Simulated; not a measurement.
One composition, many first guesses: H5O2Si2 (charge -1). Multiplicity 1 throughout.

Method: PBE/def2-TZVPD, restricted as run.

```
                 start                                                                                        first stationary point  final structure  point group  ΔE (kcal/mol)
-  -------------------  ------------------------------------------------------------------------------------------------------------  ---------------  -----------  -------------
A       O[SiH-][SiH2]O                                                                                                       minimum       same bonds           C1           21.3
B  [O-][Si@H](O)[SiH3]                                                                                                       minimum       same bonds           C1            0.0
C      O[SiH2]O[SiH2-]  saddle of order 2 (Cs; mode on H; against the end: another conformation, H–O–Si–O torsions 180° against 37°)       same bonds           C1            1.9
D    [O-][SiH2][SiH2]O                                                                                                       minimum       same bonds           Cs            2.5
E      O[Si-](O)[SiH3]                                                                                                       minimum       same bonds           Cs           20.6
F     O[SiH](O)[SiH2-]                                                                                                       minimum       same bonds           C1           10.7
```

A symmetric start tends to keep its symmetry and may stop on a saddle point; such points were followed down their imaginary modes. ΔE is the electronic energy of the final structure above the lowest one found. Bonds are judged by distance (1.2 times the sum of covalent radii, 1.32 for bridging hydrogen, 1.5 where pieces are held stiffly; atoms across a flat four-ring of two O, N, S or halogen bridges, and doubly bridged s-block atoms, are not joined). A few starts can't show that the lowest structure is among them. Each isomer stands in the conformation that its start led to.
